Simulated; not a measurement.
Problem. The mean radii <r> (bohr) of the occupied orbitals of an atom or ion are listed with their occupations. All-electron calculation, scalar-relativistic Kohn-Sham, SCAN, spin-polarised, spherical densities, finite nucleus; meta-GGA in the generalised Kohn-Sham scheme; Fermi nuclear charge, rms radius of each element as measured or else 0.836 A^(1/3) + 0.57 fm. Program: a radial shooting solver on a logarithmic mesh with Libxc functionals.

| orbital | occ. | <r> |
|---|---|---|
| 1s up | 1 | 0.01527 |
| 1s down | 1 | 0.01527 |
| 2s up | 1 | 0.06310 |
| 2s down | 1 | 0.06314 |
| 2p up | 3 | 0.05739 |
| 2p down | 2 | 0.05743 |

Name the element and its charge. Open shells, if any, are filled with parallel spins first.

Solution. Z = 85, astatine, charge +76: At76+ in [He] 2s2 2p5. The 1s radius gives Z: for a bare nucleus <r> = (2 gamma + 1)/(2Z) with gamma = sqrt(1 - (Z/c)^2), 0.01511 bohr for Z = 85, and screening makes it slightly larger (0.01527 here). The occupations add up to 9, and the charge is Z minus that.

Run time: the calculation behind this needed 0.1 s (wall time) on one thread (processor not recorded).
